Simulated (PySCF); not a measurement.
# Removal energies of Fl from EOM-IP-GCCSD

Reference: closed-shell Fl, [Rn] 5f14 6d10 7s2 7p2; 7p1/2 filled at m_j = -1/2, +1/2; one electron is removed. Calculated with PySCF 2.14, two-component X2C-1e with screened spin-orbit coupling, dyall-v3z with one added diffuse shell each of s, p, d, f type (31s30p21d14f, 324 functions); frozen [Xe] 4f14 5d10 5f14; the 294 highest virtual spinors dropped; of the others 110 kept and the rest restored at second order. No Breit or QED terms. Binding energies in eV.

| level | Koopmans | second order | EOM-CCSD |
| --- | --- | --- | --- |
| 6d3/2 | 23.851 | 21.144 | 22.233 |
| 6d5/2 | 18.918 | 16.796 | 17.667 |
| 7s1/2 | 18.014 | 17.240 | 17.557 |
| 7p1/2 | 8.478 | 7.977 | 8.302 |

In EOM-CCSD the overlap with the one-orbital guess is low for 6d3/2 (weight 0.89). That can mean mixing with two-hole, one-particle states, where second order and EOM-CCSD lose accuracy, or only a rotation among the degenerate components of the shell; the terms of those configurations are not listed.

Where second order misses EOM-CCSD by more than 1 eV, it overshoots the relaxation and correlation of that hole or particle, which higher orders damp.

The PySCF run behind this took 17 s of wall time on 8 threads of Intel Xeon 6975P-C. The host was shared with other jobs. Work shared with other runs, such as the integrals, isn't counted.
